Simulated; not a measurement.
A set of 12 reactions (bond dissociation), with CCSD(T)/CBS values in kJ/mol:

```csv
reaction,ΔE
`[OH][GeH]([OH])[OH]` → `[OH][Ge]([OH])[OH]`• + H•,386.5
`C[O][Al]([Cl])[Cl]` → `C[O][Al][Cl]`• + Cl•,502.0
`NB(F)[O][GeH3]` → `N[B]F`• + `[O][GeH3]`•,645.8
`N[SiH2]S[SiH3]` → `N[SiH2][S]`• + `[SiH3]`•,389.3
`BN(C)C` → `[CH3]`• + `B[N]C`•,411.2
`C[SiH2][Ga]([F])[Cl]` → `[F][Ga][Cl]`• + `C[SiH2]`•,322.3
`[Cl][InH][GeH3]` → `[GeH3]`• + `[Cl][InH]`•,273.8
`NCB(O)Cl` → `O[B]Cl`• + `[CH2]N`•,405.0
`C[SiH](Cl)CN` → `[CH2]N`• + `C[SiH]Cl`•,350.2
`[NH2][AlH2]` → `[NH2][AlH]`• + H•,378.7
`ClB(Cl)I` → `Cl[B]Cl`• + I•,376.4
`O[SiH2][SiH2]Br` → Br• + `O[SiH2][SiH2]`•,409.9
```

Gas-phase electronic energies from the program, PBE0-D4/def2-TZVP geometries. CBS: MP2 limit from def2 TZ/QZ plus the TZ coupled-cluster correction, frozen cores. This one scheme is used for every species, atoms too. Functionals use def2-TZVPP. B3LYP here is the variant with VWN-RPA as its local correlation; programs differ in this. Open shells (•) are unrestricted, without spin–orbit coupling. Spin–orbit coupling would lower the free atoms: a little for Cl; clearly for Br; strongly for I. def2 core potentials past Kr. For Br, Ga, Ge, I, In outer-core shells are correlated without core-valence functions, so the limit isn't a true one: a few kJ/mol of doubt a bond, and 10 to 20 or more in all where bonds break to atoms. Scalar relativity is left out up to krypton. Each species was taken in one conformer, which may not be the lowest.

Problem. Give the mean, mean absolute and largest difference (level minus CCSD(T)/CBS, kJ/mol) for: r2SCAN-D4, PBE0-D4, B3LYP-D4, ωB97X-V, r2SCAN, PBE0, B3LYP, MP2/def2-TZVPP, SCS-MP2/def2-TZVPP, CCSD/def2-TZVPP, MP2/def2-QZVPP, SCS-MP2/def2-QZVPP, MP2/CBS(def2), CCSD/CBS(def2). (An estimate is asked.)

Solution. The calculation gave: 
```
             level   mean  mean absolute  largest
         r2SCAN-D4  -31.6           31.6    -54.3
           PBE0-D4  -21.7           21.7    -30.3
          B3LYP-D4  -27.6           27.6    -37.7
           ωB97X-V   -6.6            6.6    -14.1
            r2SCAN  -33.4           33.4    -56.4
              PBE0  -27.6           27.6    -36.8
             B3LYP  -38.5           38.5    -50.6
    MP2/def2-TZVPP    1.4           11.2     28.2
SCS-MP2/def2-TZVPP   -2.6            8.4     19.4
   CCSD/def2-TZVPP  -19.9           19.9    -32.9
    MP2/def2-QZVPP    8.6           14.4     33.1
SCS-MP2/def2-QZVPP    5.1            6.4     25.0
     MP2/CBS(def2)   14.2           18.0     36.9
    CCSD/CBS(def2)   -7.1            7.4    -14.2
```

The largest T1 diagnostic in the set is 0.024, for `B[N]C`• (customary mark 0.045).

CCSD(T)/CBS is a level of theory with its own doubt, and the functionals carry their triple-zeta basis error, so these figures describe this set and don't rank the functionals.

Wall times of runs on species here (3 to 13 atoms): PBE0-D4/def2-TZVPP single point (30 runs), 0.35 to 13 s each on 2 to 4 threads; r2SCAN-D4/def2-TZVPP single point (30 runs), 0.9 to 26 s each on 2 to 4 threads; wB97X-V/def2-TZVPP single point (30 runs), 1.1 to 26 s each on 2 to 4 threads; PBE0-D4/def2-TZVP relaxation (30 runs), 1.4 to 93 s each on 2 to 4 threads, plus one NVIDIA H100 GPU for one of the runs; CCSD(T)/def2-QZVPP single point (6 runs), 8.5 to 77 s each on 2 threads, plus one NVIDIA H100 GPU for one of the runs; PBE0-D4/def2-TZVP vibrational analysis (27 runs), 3.1 s to 5 min each on 2 to 4 threads, plus one NVIDIA H100 GPU for one of the runs. They ran on various AMD EPYC, Arm Neoverse and Intel Xeon processors (where recorded). Some hosts and some GPUs were shared, and the program was a development build.
